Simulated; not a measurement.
Values are calculated unless marked as measured or tabulated.
Ne+, configuration [He] 2s2 2p3 3p2 (not the ground configuration).

Code: a radial shooting solver on a logarithmic mesh with Libxc functionals. Model: scalar-relativistic Kohn-Sham, r2SCAN, spin-polarised, spherical densities, finite nucleus; open shells are filled with parallel spins first; meta-GGA in the generalised Kohn-Sham scheme; Fermi nuclear charge, rms radius 3.0055 fm.

Energy parts (eV):
part                     energy
total                 -3419.858
kinetic                3421.873
electron-nucleus      -7889.469
Hartree                1350.581
exchange-correlation   -302.843

Orbitals (lengths in bohr, moments of r in powers of bohr; <r^-3> diverges for s and p1/2; r(90%) holds 90 % of the orbital's charge):
orbital,occ.,eigenvalue (eV),<r^-3>,<r>,r(90%),<1/r>
1s up,1,-900.8877,-,0.1581,0.283,9.620
1s down,1,-896.0233,-,0.1570,0.281,9.662
2s up,1,-88.4788,-,0.7887,1.23,1.855
2s down,1,-77.3996,-,0.8196,1.29,1.767
2p up,3,-64.5923,16.58,0.7497,1.24,1.740
2p down,0,-52.4170,14.94,0.7965,1.33,1.655
3p up,2,-10.3586,1.347,3.032,4.54,0.4344

The highest occupied level is 3p up at -10.359 eV. The configuration is held as typed, so some empty levels lie below it. The spin density at the nucleus is 0.093 e/bohr^3 (1s -2.408, 2s 2.501). Summed over all electrons, <r^2> = 24.83 bohr^2, which gives a Langevin (diamagnetic) susceptibility term of -19.7 x 10^-6 cm^3/mol. Spin moment in Bohr magnetons: 5.

Run time: the run behind this needed 0.1 s (wall time) on one thread (processor not recorded).
